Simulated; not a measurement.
Species: Rn+. Configuration: [Hg] 6p5.

Method: non-relativistic Kohn-Sham, exchange-only r2SCAN, spin-unpolarised, spherical densities, point nucleus; meta-GGA in the generalised Kohn-Sham scheme; relativity is left out, which matters for an element this heavy; computed with a radial shooting solver on a logarithmic mesh with Libxc functionals.

Energy parts (Ry):
part                    energy
total              -43730.9349
kinetic             43730.9351
electron-nucleus  -103889.5816
Hartree             17200.1594
exchange             -772.4478

Orbitals (lengths in bohr, moments of r in powers of bohr; r(90%) holds 90 % of the orbital's charge):
\begin{tabular}{lrrrrr}
orbital & occ. & eigenvalue (Ry) & r(90%) & <1/r> & <r^2> \\ \hline
1s & 2 & -6421.176 & 0.0313 & 85.44 & 0.0004136 \\
2s & 2 & -1097.753 & 0.113 & 20.21 & 0.006386 \\
2p & 6 & -1058.762 & 0.101 & 20.23 & 0.004701 \\
3s & 2 & -269.0898 & 0.269 & 7.911 & 0.03890 \\
3p & 6 & -250.3661 & 0.261 & 7.862 & 0.03565 \\
3d & 10 & -215.4592 & 0.236 & 7.796 & 0.02721 \\
4s & 2 & -64.13834 & 0.569 & 3.529 & 0.1794 \\
4p & 6 & -55.66965 & 0.578 & 3.442 & 0.1820 \\
4d & 10 & -40.00334 & 0.594 & 3.273 & 0.1854 \\
4f & 14 & -18.64438 & 0.623 & 2.994 & 0.1882 \\
5s & 2 & -12.70534 & 1.22 & 1.553 & 0.8281 \\
5p & 6 & -9.65664 & 1.30 & 1.458 & 0.9290 \\
5d & 10 & -4.50364 & 1.56 & 1.234 & 1.284 \\
6s & 2 & -1.84031 & 3.02 & 0.6056 & 4.938 \\
6p & 5 & -1.12537 & 3.52 & 0.5209 & 6.608 \\
\end{tabular}

The highest occupied level is 6p at -15.311 eV. For comparison, the ionisation energy in NIST's Atomic Spectra Database is 19.0 eV (theoretical). In exact Kohn-Sham theory the highest level is minus the ionisation energy, but local and semilocal functionals leave it too shallow, through self-interaction and a potential that decays too fast; potentials with the right tail come closer. The density falls to 0.001 e/bohr^3 at r = 4.37 bohr.

Beside tabulated values, note that spin-unpolarised runs miss the spin-polarisation part of the exchange energy of open shells.

The run behind this took 0.15 s of wall time on one thread (processor not recorded).
